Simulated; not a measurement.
Calculated with an electronic-structure code (gas phase, PBE0-D4/def2-TZVP geometries, no zero-point term in ΔE). CBS: MP2 limit from def2 TZ/QZ plus the TZ coupled-cluster correction, frozen cores. This one scheme is used for every species. DFT in def2-TZVPP. B3LYP here is the variant with VWN-RPA as its local correlation; programs differ in this. HSE06 is defined as in plane-wave codes. Elements past krypton have def2 core potentials. For In, Se outer-core shells are correlated without core-valence functions, which leaves a few kJ/mol of doubt a bond. Scalar relativity is left out up to krypton. Each species was taken in one conformer, which may not be the lowest.

`[CH3][InH][SeH]` + `C#CN` → `NC#C[SeH]` + `[CH3][InH2]`  (formal exchange of groups at the Se–In bond)

```csv
level,ΔE (kcal/mol),difference from CCSD(T)/CBS
LDA (SPW92),34.8,-6.4
PBE-D4,36.1,-5.1
BLYP-D4,36.7,-4.5
r2SCAN-D4,38.0,-3.2
B97M-V,34.7,-6.5
PBE0-D4,37.4,-3.8
B3LYP-D4,37.8,-3.4
r2SCANh-D4,38.4,-2.8
r2SCAN0-D4,38.8,-2.4
HSE06-D4,37.4,-3.8
BHLYP-D4,39.7,-1.5
ωB97X-V,37.4,-3.8
ωB97M-V,38.2,-3.0
B2PLYP,38.6,-2.6
PBE-QIDH,38.6,-2.6
PBE,36.1,-5.1
revPBE,36.0,-5.2
BLYP,37.0,-4.2
r2SCAN,38.1,-3.1
PBE0,37.3,-3.9
B3LYP,37.9,-3.3
r2SCANh,38.4,-2.8
r2SCAN0,38.8,-2.4
HSE06,37.4,-3.8
CAM-B3LYP,37.4,-3.8
LC-ωPBE,36.4,-4.8
RPA@PBE/def2-TZVPP,36.6,-4.6
HF/def2-SVP,39.5,-1.7
CCSD/def2-SVP,38.9,-2.3
CCSD(T)/def2-SVP,38.4,-2.8
HF/def2-TZVPP,40.8,-0.4
MP2/def2-TZVPP,39.2,-2.0
SCS-MP2/def2-TZVPP,38.5,-2.7
CCSD/def2-TZVPP,38.7,-2.5
CCSD(T)/def2-TZVPP,38.4,-2.8
HF/def2-QZVPP,40.7,-0.5
MP2/def2-QZVPP,40.8,-0.4
SCS-MP2/def2-QZVPP,39.9,-1.3
HF/CBS(def2),40.7,-0.5
MP2/CBS(def2),42.0,0.8
CCSD(T)/CBS,41.2,0
```

Largest T1 diagnostic among the species: 0.013.

From PBE to PBE0 (25 % exact exchange), in def2-TZVPP and without D4, ΔE moves by +1.3 kcal/mol. At CCSD(T), def2-SVP lies −2.8 kcal/mol from the extrapolated value and def2-TZVPP −2.8 kcal/mol. In def2-TZVPP, CCSD(T) changes the Hartree–Fock value by −2.4 kcal/mol (the triples alone add −0.3 kcal/mol) and MP2 changes it by −1.6 kcal/mol.

CCSD(T)/CBS has its own doubt, a few kJ/mol and more with outer-core shells, so smaller differences from it don't rank the levels.

Wall-clock times of runs on species here (6 to 8 atoms): HSE06-D4/def2-TZVPP single point, 0.6 s on 2 threads; BHLYP-D4/def2-TZVPP single point (4 runs), 0.65 to 3 s each on 2 to 4 threads; B3LYP-D4/def2-TZVPP single point (4 runs), 0.75 to 4.1 s each on 2 to 4 threads; wB97X-V/def2-TZVPP single point (4 runs), 1.6 to 9.5 s each on 2 to 4 threads; MP2/def2-QZVPP single point (3 runs), 14 to 15 s each on 2 to 4 threads; CCSD(T)/def2-QZVPP single point, 2.9 min on 2 threads. They ran on AMD EPYC 7B13 or Arm Neoverse V1 (where recorded). Some hosts were shared with other jobs. The program was a development build.
